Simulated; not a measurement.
The numbers below are computed, except where a source is named.
Q: Neutral polonium, configuration [Hg] 6p4. Code: a radial shooting solver on a logarithmic mesh with Libxc functionals. Model: scalar-relativistic Kohn-Sham, BLYP, spin-polarised, spherical densities, finite nucleus; open shells are filled with parallel spins first (spin-orbit coupling, left out, can overturn this in heavy ions); Fermi nuclear charge, rms radius 5.5628 fm. Some entries of the table are withheld. Estimate them.

| orbital | occ. | eigenvalue (hartree) | <1/r> (bohr^-1) |
|---|---|---|---|
| 1s up | 1 | -3425.727 | 105.2 |
| 1s down | 1 | -3425.726 | 105.2 |
| 2s up | 1 | -618.3428 | 24.73 |
| 2s down | 1 | -618.3424 | 24.73 |
| 2p up | 3 | -527.6977 | 21.54 |
| 2p down | 3 | -527.6969 | 21.54 |
| 3s up | 1 | -150.0617 | 9.161 |
| 3s down | 1 | -150.0610 | 9.161 |
| 3p up | 3 | -124.2425 | 8.241 |
| 3p down | 3 | -124.2417 | 8.241 |
| 3d up | 5 | -98.64560 | 7.719 |
| 3d down | 5 | -98.64492 | 7.719 |
| 4s up | 1 | -34.87956 | 3.958 |
| 4s down | 1 | -34.87844 | 3.958 |
| 4p up | 3 | -26.41781 | 3.546 |
| 4p down | 3 | -26.41663 | 3.546 |
| 4d up | 5 | -16.85231 | 3.193 |
| 4d down | 5 | -16.85098 | 3.193 |
| 4f up | 7 | -6.35117 | 2.814 |
| 4f down | 7 | -6.34967 | 2.814 |
| 5s up | 1 | -6.30341 | 1.694 |
| 5s down | 1 | -6.30024 | 1.694 |
| 5p up | 3 | -3.89191 | (1) |
| 5p down | 3 | -3.88881 | (2) |
| 5d up | 5 | -1.21275 | 1.115 |
| 5d down | 5 | -1.20559 | 1.119 |
| 6s up | 1 | -0.62896 | 0.6247 |
| 6s down | 1 | -0.59691 | 0.6295 |
| 6p up | 3 | -0.21538 | 0.4525 |
| 6p down | 1 | -0.18131 | 0.4453 |

A: 
(1) 5p up <1/r> (bohr^-1): 1.455
(2) 5p down <1/r> (bohr^-1): 1.455

Timing: the run behind this took 5.5 s of wall time on one thread (processor not recorded).
